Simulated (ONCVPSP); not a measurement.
PBE ONCV dataset for Ag (Z = 47), scalar-relativistic all-electron reference.

* Element: Ag
* Generator: ONCVPSP 4.0.1
* Type: optimised norm-conserving Vanderbilt (ONCV)
* Functional: PBE
* Relativity: scalar-relativistic
* Frozen core: [Ar] 3d10 4s2
* Valence charge: 17
* Reference configuration: 4p6 4d10 5s1
* Partial waves: 5s: rc 2.00 bohr, ncon 5, nbas 9, qcut 4 1/bohr, 2 projectors, debl 2.7 Ha; 4p: rc 1.60 bohr, ncon 4, nbas 8, qcut 8.6 1/bohr, 3 projectors, debl 2.5 Ha; 4d: rc 1.90 bohr, ncon 3, nbas 8, qcut 6.9 1/bohr, 2 projectors, debl 1.6 Ha
* Local potential: polynomial inside 1.10 bohr (lpopt 5, dvloc0 1 Ha)
* Core correction: Teter function, fcfact 2.25, rcfact 1.75

Q: Does this generation succeed?

A: No. ONCVPSP 4.0.1 stopped with "ERROR pspot: first pseudo wave function has node, program will stop": the optimised pseudo-wave of the first projector has a node, so the radial equation cannot be inverted for a potential. It happened in the s channel.

Run time: the ONCVPSP run behind this lasted 0.57 s of wall time on one thread (processor not recorded).
